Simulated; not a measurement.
V4+, configuration [Ar] 3d1.

All-electron calculation, scalar-relativistic Kohn-Sham, LDA (Slater exchange, Perdew-Wang correlation), spin-polarised, spherical densities, finite nucleus; open shells are filled with parallel spins first; Fermi nuclear charge, rms radius 3.6002 fm. Program: a radial shooting solver on a logarithmic mesh with Libxc functionals.

Energy parts (hartree):
| part | energy |
|---|---|
| total | -943.47676 |
| kinetic | 951.85146 |
| electron-nucleus | -2209.13700 |
| Hartree | 355.40021 |
| exchange-correlation | -41.59143 |

Orbitals (lengths in bohr, moments of r in powers of bohr):
orbital  occ.  eigenvalue (hartree)       <r^4>      <r>   <1/r>
1s down     1             -198.7001  0.00009135  0.06657   22.79
1s up       1             -198.7001  0.00009135  0.06657   22.79
2s up       1             -24.19774     0.02239   0.3091   4.785
2s down     1             -24.17843     0.02233   0.3089   4.787
2p up       3             -20.58082     0.01770   0.2746   4.694
2p down     3             -20.56576     0.01764   0.2744   4.697
3s up       1              -4.53761       1.511   0.9233   1.530
3s down     1              -4.49265       1.520   0.9245   1.528
3p up       3              -3.56207       1.991   0.9682   1.416
3p down     3              -3.51816       2.012   0.9700   1.413
3d up       1              -2.05776       3.909    1.074   1.171
3d down     0              -2.01516       4.036    1.080   1.166
4s up       0              -1.43502       48.98    2.276  0.5972
4s down     0              -1.41576       50.51    2.292  0.5921
4p up       0              -1.17729       74.86    2.515  0.5390
4p down     0              -1.16117       77.72    2.538  0.5332
4d up       0              -0.80735       184.2    3.104  0.4371
4d down     0              -0.79657       193.8    3.146  0.4311
4f up       0              -0.56543       379.3    3.703  0.3123
4f down     0              -0.55879       403.9    3.770  0.3064

The highest occupied level is 3d up at -55.995 eV. Spin moment in Bohr magnetons: 1. For comparison, the ionisation energy in NIST's Atomic Spectra Database is 65.282 eV (measured). In exact Kohn-Sham theory the highest level is minus the ionisation energy, but local and semilocal functionals leave it too shallow, through self-interaction and a potential that decays too fast; potentials with the right tail come closer. The density falls to 0.001 e/bohr^3 at r = 2.53 bohr. Summed over all electrons, <r^2> = 10.73 bohr^2, which gives a Langevin (diamagnetic) susceptibility term of -8.5 x 10^-6 cm^3/mol. The electron density at the nucleus is 9884 e/bohr^3 (large components only).

The calculation behind this needed 0.12 s on one thread (processor not recorded).
